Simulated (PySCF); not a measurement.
A PySCF script (with the pyscf-properties extension) for the NMR shieldings of SMILES C#C/C=C\[C@@H](F)[BH2-][PH3+], C$_{5}$H$_{9}$BFP, on a GFN2-xTB geometry:

```python
import basis_set_exchange as bse
import numpy as np
from pyscf import gto, dft
from pyscf.prop import nmr

atoms = """
C     3.403291   -0.925076    0.964518
C     2.780817   -0.434980    0.061328
C     2.085619    0.153363   -1.013748
C     0.839378    0.619837   -0.921530
C    -0.005658    0.520924    0.289101
F    -0.840108    1.686280    0.350637
B    -1.053220   -0.769054    0.258371
P    -2.736762    0.153827    0.101321
H     3.940656   -1.357592    1.754583
H     2.628551    0.202476   -1.948628
H     0.358850    1.057187   -1.786303
H     0.605545    0.565242    1.193760
H    -0.946113   -1.462474   -0.702772
H    -1.083592   -1.386194    1.273542
H    -3.158588    0.986191    1.113422
H    -2.933925    1.004113   -0.964116
H    -3.891741   -0.602042   -0.033397
"""
names = dict.fromkeys(["C", "F", "B", "P", "H"], "pcSseg-1")
basis = {el: gto.basis.parse(bse.get_basis(n, elements=[el], fmt="nwchem")) for el, n in names.items()}
mol = gto.M(atom=atoms, basis=basis, charge=0, verbose=0)
mf = dft.RKS(mol, xc="PBE0")
mf.grids.level = 2
mf.grids.alignment = dft.numint.BLKSIZE   # the property module wants whole blocks of grid points
mf.conv_tol = 1e-9
mf.kernel()

calc = nmr.RKS(mf)   # GIAO
C = mf.mo_coeff
Co = C[:, mf.mo_occ > 0]
resp = mf.gen_response(singlet=True, hermi=2)
def vind(x):   # induced exchange potential for any number of trial vectors
    d = np.einsum("pi,xij,qj->xpq", C, 2 * x.reshape(-1, C.shape[1], Co.shape[1]), Co, optimize=True)
    return np.einsum("xpq,pi,qj->xij", resp(d - d.transpose(0, 2, 1)), C, Co, optimize=True).ravel()
mo1, _ = nmr.rhf.solve_mo1(calc, with_cphf=vind)
sigma = calc.kernel(mo1)
for i, s in enumerate(sigma):   # ppm
    w = np.linalg.eigvalsh((s + s.T) / 2)
    print("%2d %-2s iso %8.1f  s11 %8.1f  s22 %8.1f  s33 %8.1f" % (i, mol.atom_pure_symbol(i), w.mean(), *w))
```

Q: Give the expected output.

A: 
```
 0 C  iso     93.0  s11     33.8  s22     51.1  s33    194.1
 1 C  iso    102.3  s11      1.3  s22      6.6  s33    299.1
 2 C  iso     80.2  s11    -14.6  s22     93.3  s33    161.9
 3 C  iso     24.9  s11   -104.9  s22     34.2  s33    145.3
 4 C  iso     89.5  s11     48.6  s22     68.2  s33    151.6
 5 F  iso    365.9  s11    331.3  s22    361.5  s33    404.7
 6 B  iso    137.1  s11    114.0  s22    138.5  s33    158.7
 7 P  iso    489.8  s11    459.7  s22    476.7  s33    533.0
 8 H  iso     28.8  s11     24.8  s22     25.5  s33     36.0
 9 H  iso     26.3  s11     22.6  s22     27.4  s33     28.9
10 H  iso     24.9  s11     21.1  s22     24.5  s33     29.0
11 H  iso     25.6  s11     22.6  s22     23.5  s33     30.8
12 H  iso     30.0  s11     26.3  s22     30.8  s33     32.8
13 H  iso     29.3  s11     25.8  s22     29.7  s33     32.2
14 H  iso     27.9  s11     23.3  s22     25.3  s33     35.0
15 H  iso     27.8  s11     23.3  s22     25.7  s33     34.6
16 H  iso     28.3  s11     24.1  s22     24.5  s33     36.3
```

These numbers come from an equivalent density-fitted implementation of the same equations, which agrees with the script to about 0.01 ppm for H and up to a few tenths of a ppm for heavy atoms, so last digits may differ.

Size and cost of the density-fitted run: 188 basis functions, 69 s wall time on 1 thread of an Arm Neoverse N1, shared host; peak memory 0.83 GiB.
